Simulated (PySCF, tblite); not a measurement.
Species: C₇H₁₇AsOSi.
SMILES with atom numbers: `[CH3:1][Si:2]([CH3:3])([CH3:4])[O:5][C@@H:6]1[CH2:7][CH2:8][AsH:9][CH2:10]1` (hydrogens: H11, H12, H13 on C1; H14, H15, H16 on C3; H17, H18, H19 on C4; H20 on C6; H21, H22 on C7; H23, H24 on C8; H25 on As9; H26, H27 on C10)

Structure used (PBE0-D3(BJ)/def2-SVP), in Å, numbered top down from 1:
```xyz
27
C7H17AsOSi angstrom
C     -2.1522    1.0877   -1.2868
Si    -1.5301    0.0737    0.1649
C     -2.1695    0.7406    1.7867
C     -1.9955   -1.7311   -0.0592
O      0.1396    0.2178    0.2712
C      1.0546   -0.1826   -0.7197
C      2.0159   -1.2065   -0.1239
C      2.8489   -0.5147    0.9532
As     3.2079    1.3407    0.2956
C      1.8897    1.0169   -1.1574
H     -3.2497    1.0331   -1.3697
H     -1.8729    2.1466   -1.1696
H     -1.7308    0.7303   -2.2400
H     -1.8525    1.7855    1.9278
H     -3.2694    0.7069    1.8302
H     -1.7754    0.1524    2.6299
H     -1.5736   -2.1467   -0.9882
H     -1.6239   -2.3372    0.7820
H     -3.0893   -1.8546   -0.1091
H      0.5276   -0.6186   -1.5932
H      2.6664   -1.5891   -0.9287
H      1.4562   -2.0663    0.2791
H      2.2915   -0.4426    1.8962
H      3.7957   -1.0370    1.1497
H      2.1974    2.0092    1.2212
H      2.4419    0.7922   -2.0828
H      1.2651    1.9037   -1.3344
```

Jobs on this species (27 atoms, 114 electrons) with PySCF (density fitting) and tblite. Hardware of each: one thread of an Intel Xeon at 2.50 GHz, shared host. Other jobs ran on the host; a repeat could differ by tens of per cent or more.

```tsv
level and settings	work	basis functions	SCF cycles	wall time
GFN2-xTB	Hessian by finite differences	–	–	–
GFN2-xTB	L-BFGS relaxation	–	–	–
PBE0-D3(BJ)/def2-SVP, grid level 1	geometry optimisation from a GFN2-xTB start shaken at random	247	?	?
mPW1PW91/pcSseg-1	shieldings, ring-centre shieldings	286	12	4.4 min
PBE0/pcSseg-1	shieldings, ring-centre shieldings, charges and field gradients	286	12	4.5 min
```

Question: Fill in the missing figures.

Answer: 
- PBE0-D3(BJ)/def2-SVP, grid level 1; geometry optimisation from a GFN2-xTB start shaken at random: 18 min, 65 SCF cycles
